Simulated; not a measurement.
Problem. Isoelectronic series with 11 electrons, each ion in its NIST ground configuration. Method: scalar-relativistic Kohn-Sham, LDA (Slater exchange, Perdew-Wang correlation), spin-polarised, spherical densities, point nucleus; open shells are filled with parallel spins first (spin-orbit coupling, left out, can overturn this in heavy ions); computed with a radial shooting solver on a logarithmic mesh with Libxc functionals. Total energies (hartree) and orbital eigenvalues (hartree) (* marks an orbital that is empty in some or all of the ions):

| ion | configuration | E (hartree) | 3p up* | 3s down* | 3s up | 2p down |
|---|---|---|---|---|---|---|
| Dy55+ | [Ne] 3s1 | -8790.2900 | -187.1270 | -196.6674 | -197.6674 | -442.7468 |
| Hf61+ | [Ne] 3s1 | -10645.7746 | -229.7767 | -242.9113 | -244.0240 | -541.2044 |
| Re64+ | [Ne] 3s1 | -11655.0927 | -252.8911 | -268.2823 | -269.4517 | -594.4894 |
| Pt67+ | [Ne] 3s1 | -12721.7732 | -277.2252 | -295.2437 | -296.4703 | -650.5392 |
| Tl70+ | [Ne] 3s1 | -13848.3978 | -302.8006 | -323.8753 | -325.1591 | -709.4025 |
| Po73+ | [Ne] 3s1 | -15037.8846 | -329.6404 | -354.2672 | -355.6086 | -771.1307 |
| Fr76+ | [Ne] 3s1 | -16293.5511 | -357.7686 | -386.5228 | -387.9219 | -835.7779 |

Estimate the row of Tm58+ ([Ne] 3s1).

Solution. E (hartree) -9691.5235; 3p up* -207.8617; 3s down* -219.0605; 3s up -220.1167; 2p down -490.6381.

Timing: 8 timed runs behind this needed 0.15 s of wall time each, on one thread (processor not recorded).
